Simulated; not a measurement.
`BC[SiH2]O` + `FBF` → `O[SiH2]B(F)F` + `BC`  (formal exchange of groups at the Si–C bond)

Program: an electronic-structure code. Geometries: PBE0-D4/def2-TZVP. ΔE: electronic, gas phase. CCSD(T)/CBS adds triple-zeta CCSD(T) − MP2 to the extrapolated MP2 energy (def2 sets, frozen cores). This one scheme is used for every species. DFT in def2-TZVPP. B3LYP here is the variant with VWN-RPA as its local correlation; programs differ in this. HSE06 is defined as in plane-wave codes. One conformer a species, not always the lowest.

**Question.** Is it downhill or uphill in electronic energy at CCSD(T)/CBS, and by how much? (Best estimate.)

**Answer.** Computed: Uphill: ΔE = +0.52 eV.

**Question.** What do these levels give: r2SCAN-D4, ωB97X-V, PBE-QIDH, B3LYP, r2SCANh, HSE06, CAM-B3LYP, LC-ωPBE, RPA@PBE/def2-TZVPP, HF/def2-TZVPP, CCSD/def2-TZVPP, HF/def2-QZVPP? (An estimate is asked.)

**Answer.** Computed: r2SCAN-D4 0.48, ωB97X-V 0.45, PBE-QIDH 0.52, B3LYP 0.42, r2SCANh 0.48, HSE06 0.43, CAM-B3LYP 0.44, LC-ωPBE 0.44, RPA@PBE/def2-TZVPP 0.50, HF/def2-TZVPP 0.48, CCSD/def2-TZVPP 0.51, HF/def2-QZVPP 0.49 eV.

Largest T1 diagnostic among the species: 0.013.

Leaving LDA and LC-ωPBE aside and taking each functional with its dispersion term where it has one, the values, not all of them listed here, spread over 0.11 eV, from PBE-D4 to PBE-QIDH. LDA lies +0.05 eV from PBE without D4. The D4 term adds +0.04 eV with B3LYP and +0.02 eV with PBE0; it sums over pairs of atoms, weighted by their polarisabilities, and B3LYP, whose exchange is more repulsive, gets the larger term.

Wall times of runs on species here (4 to 11 atoms): PBE0-D4/def2-TZVPP single point (4 runs), 0.6 to 3 s each; PBE0-D4/def2-TZVP vibrational analysis (4 runs), 14 s to 2.2 min each. They ran on 2 threads of AMD EPYC 7B13 or Arm Neoverse V1 (where recorded). Some hosts were shared, and the program was a development build.
